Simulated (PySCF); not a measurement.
In(H)2(OH)(HOMe) (CH7InO2), SMILES OC.[InH2][OH] (of its parts, which are bonded in the computed structure), neutral, multiplicity 1.

Coordinates come from a B3LYP-D3(BJ)/def2-SVP optimisation. The structure was generated by enumeration; whether it is a known compound was not checked. The def2 effective core potentials stand for the cores of In; spin–orbit coupling is left out.

Two levels are set side by side: PBE/def2-TZVP (PySCF) and r2SCAN/def2-TZVP (PySCF). Same geometry, gas phase. Differences are taken from unrounded values.

| quantity | r2SCAN |
|---|---|
| orbital gap (eV) | 5.53 |
| highest occupied level (eV) | -6.26 |
| lowest empty level (eV) | -0.72 |
| dipole moment (D) | 3.69 |
| mean polarisability (bohr³) | 61.5 |

Question: What does PBE give, and how far is it from r2SCAN? (An estimate is asked for; the answer gives what the named calculation found.)

Answer: 
| quantity | PBE | PBE minus r2SCAN |
|---|---|---|
| orbital gap (eV) | 4.75 | -0.79 |
| highest occupied level (eV) | -5.96 | 0.30 |
| lowest empty level (eV) | -1.21 | -0.49 |
| dipole moment (D) | 3.61 | -0.08 |
| mean polarisability (bohr³) | 63.8 | 2.3 |

Rough cost on one machine, each run with all the roots and properties that it gave: r2SCAN against PBE about 4 times.
